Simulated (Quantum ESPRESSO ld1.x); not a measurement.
Species: Nb27+. Configuration: [Ne] 3s2 3p2. All-electron calculation, non-relativistic Kohn-Sham, revPBE, spin-unpolarised, spherical densities, point nucleus; relativity is left out, which matters for an element this heavy. Program: ld1.x of Quantum ESPRESSO 7.5.

Normalised radial functions P(r) = r R(r), r in bohr:

| r | 1s | 2p |
|---|---|---|
| 0.002951 | 1.3565 | 0.0151 |
| 0.004097 | 1.7967 | 0.0284 |
| 0.005733 | 2.3512 | 0.0538 |
| 0.007958 | 2.9797 | 0.0991 |
| 0.01105 | 3.6454 | 0.1794 |
| 0.01546 | 4.2601 | 0.3214 |
| 0.02146 | 4.6308 | 0.5491 |
| 0.02979 | 4.5821 | 0.8966 |
| 0.04135 | 3.9822 | 1.3762 |
| 0.05787 | 2.8638 | 1.9559 |
| 0.08033 | 1.6159 | 2.4557 |
| 0.1115 | 0.6481 | 2.6398 |
| 0.1561 | 0.1559 | 2.2842 |
| 0.2166 | 0.0200 | 1.4833 |
| 0.3007 | 0.0010 | 0.6520 |
| 0.4175 | 0.0000 | 0.1681 |
| 0.5842 | 0.0000 | 0.0194 |
| 0.8109 | 0.0000 | 0.0008 |
| 1.126 | 0.0000 | 0.0000 |

1s: eigenvalue -19686.6 eV, 0 radial nodes, <r> = 0.0372 bohr, 90 % of the charge inside 0.0662 bohr. 2p: eigenvalue -3605.6 eV, 0 radial nodes, <r> = 0.138 bohr, 90 % of the charge inside 0.222 bohr.

Cost: the calculation behind this took 0.72 s (wall time) on one thread (processor not recorded).
